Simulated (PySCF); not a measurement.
C$_{3}$H$_{8}$N, charge +1, triplet, geometry from GFN2-xTB of the parent state (a state made from the parent by changing its charge; the spin is typed, not shown lowest); DF-R2SCAN/cc-pVDZ run with PySCF.

Here is a job for PySCF.
```python
from pyscf import gto, scf, dft

mol = gto.M(
    atom='''
C     1.83837788    0.50768624    0.14523692
N     0.47015236    0.43049383    0.36749993
C    -0.35118331   -0.32436927   -0.54864423
C    -1.73716938   -0.54538228    0.04424207
H     2.31059317   -0.39053467   -0.20746643
H     2.38702468    1.14489471    0.81266347
H     0.05420302    1.31043497    0.64595892
H    -0.44485095    0.17886649   -1.52564641
H     0.14296480   -1.28515797   -0.71687676
H    -1.65803034   -1.04878092    1.00444777
H    -2.33823590   -1.15637235   -0.62364002
H    -2.24488629    0.40558487    0.19305125
''',
    basis='cc-pvdz',
    charge=1,
    spin=2,
    verbose=4,
)

mf = dft.ROKS(mol)
mf.xc = 'r2scan'
mf = mf.density_fit(auxbasis='def2-universal-jkfit')
mf.kernel()
```

What the program printed (banner, timings and long lists left out):

```
PySCF version 2.14.0

[INPUT] verbose = 4
[INPUT] num. atoms = 12
[INPUT] num. electrons = 32
[INPUT] charge = 1
[INPUT] spin (= nelec alpha-beta = 2S) = 2
[INPUT] symmetry False subgroup None
[INPUT] Mole.unit = angstrom
[INPUT] Symbol           X                Y                Z      unit          X                Y                Z       unit  Magmom
[...]
nuclear repulsion = 126.237151467024
number of shells = 44
number of NR pGTOs = 160
number of NR cGTOs = 96
basis = cc-pvdz
ecp = {}

******** <class 'pyscf.df.df_jk.DFROKS'> ********
method = DFROKS
initial guess = minao
damping factor = 0
level_shift factor = 0
DIIS = <class 'pyscf.scf.diis.CDIIS'>
diis_start_cycle = 1
diis_space = 8
diis_damp = 0
SCF conv_tol = 1e-09
SCF conv_tol_grad = None
SCF max_cycles = 50
direct_scf = False
num. doubly occ = 15  num. singly occ = 2
XC library pyscf.dft.libxc version 7.1.2
    S. Lehtola, C. Steigemann, M. J. T. Oliveira, and M. A. L. Marques,  SoftwareX 7, 1–5 (2018)
XC functionals = r2scan
    J. W. Furness, A. D. Kaplan, J. Ning, J. P. Perdew, and J. Sun,  J. Phys. Chem. Lett. 11, 8208–8215 (2020)
    J. W. Furness, A. D. Kaplan, J. Ning, J. P. Perdew, and J. Sun,  J. Phys. Chem. Lett. 11, 9248–9248 (2020)
    J. W. Furness, A. D. Kaplan, J. Ning, J. P. Perdew, and J. Sun,  J. Phys. Chem. Lett. 11, 8208–8215 (2020)
    J. W. Furness, A. D. Kaplan, J. Ning, J. P. Perdew, and J. Sun,  J. Phys. Chem. Lett. 11, 9248–9248 (2020)
radial grids:
    Treutler-Ahlrichs [JCP 102, 346 (1995); DOI:10.1063/1.469408] (M4) radial grids

becke partition: Becke, JCP 88, 2547 (1988); DOI:10.1063/1.454033
pruning grids: <function nwchem_prune>
grids dens level: 3
symmetrized grids: False
atomic radii adjust function: <function treutler_atomic_radii_adjust>
small_rho_cutoff = 0
Set gradient conv threshold to 3.16228e-05
tot grids = 134720
init E= -173.854585628642
[...]
cycle= 1 E= -173.327318343747  delta_E= 0.527  |g|= 0.336  |ddm|= 2.19
[...]
cycle= 2 E= -172.964944641014  delta_E= 0.362  |g|= 0.976  |ddm|= 0.988
[...]
cycle= 3 E= -173.346649007411  delta_E= -0.382  |g|= 0.214  |ddm|= 0.895
[...]
cycle= 4 E= -173.359741829247  delta_E= -0.0131  |g|= 0.0901  |ddm|= 0.203
[...]
cycle= 5 E= -173.361364891486  delta_E= -0.00162  |g|= 0.0668  |ddm|=  0.1
[...]
cycle= 6 E= -173.362590011732  delta_E= -0.00123  |g|= 0.0217  |ddm|= 0.0412
[...]
cycle= 7 E= -173.362750749431  delta_E= -0.000161  |g|= 0.00296  |ddm|= 0.0196
[...]
cycle= 8 E= -173.362753087859  delta_E= -2.34e-06  |g|= 0.00131  |ddm|= 0.00343
[...]
cycle= 9 E= -173.362752510019  delta_E= 5.78e-07  |g|= 0.00152  |ddm|= 0.0041
[...]
cycle= 10 E= -173.362753331872  delta_E= -8.22e-07  |g|= 0.000492  |ddm|= 0.00462
[...]
cycle= 11 E= -173.362753632238  delta_E= -3e-07  |g|= 0.00042  |ddm|= 0.00339
[...]
cycle= 12 E= -173.362753832272  delta_E= -2e-07  |g|= 0.000106  |ddm|= 0.00112
[...]
cycle= 13 E= -173.362753836005  delta_E= -3.73e-09  |g|= 4.77e-05  |ddm|= 0.000332
[...]
cycle= 14 E= -173.362753840718  delta_E= -4.71e-09  |g|= 1.26e-05  |ddm|= 0.000216
[...]
cycle= 15 E= -173.362753840847  delta_E= -1.28e-10  |g|= 1.47e-06  |ddm|= 2.36e-05
[...]
Extra cycle  E= -173.36275384078  delta_E= 6.63e-11  |g|= 7.81e-06  |ddm|= 2.93e-05
converged SCF energy = -173.36275384078
```
